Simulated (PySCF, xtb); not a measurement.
C₂H₈ClNSi, SMILES C[Si](N)(C)Cl.

GFN2-xTB in xtb at its own geometry gives an orbital gap of 6.48 eV and a dipole moment of 3.24 D.

Geometry optimised at B3LYP-D3(BJ)/def2-SVP. Other conformers were not sampled.

Problem. What does r2SCAN/def2-TZVP (PySCF) give? (An estimate is asked for; the answer gives what the named calculation found.)

Solution. gap 7.20 eV (levels -6.55 and 0.65 eV), dipole 1.91 D.
